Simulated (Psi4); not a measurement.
H2O, charge +1, doublet, geometry from GFN2-xTB (a state made from the parent by changing its charge; the spin is typed, not shown lowest).

Input for Psi4:
```
memory 2 GB

molecule {
1 2
O     0.00838048    0.00164066    0.09925610
H    -0.05320696    0.86638286   -0.40979171
H    -0.01383690   -0.87950812   -0.38425707
}

set {
  basis def2-svp
  reference uks
}

energy('tpss')
print_variables()
```

**Question.** Estimate the number of basis functions that TPSS/def2-SVP (Psi4) returns for this input.

**Answer.** 24

**Question.** What is the computed nuclear repulsion energy (TPSS/def2-SVP)?

**Answer.** 8.7249 Eh

Neither value depends on the functional or on the electronic state: the number of basis functions follows from the elements and the basis set, the nuclear repulsion energy from the nuclear charges and the geometry.
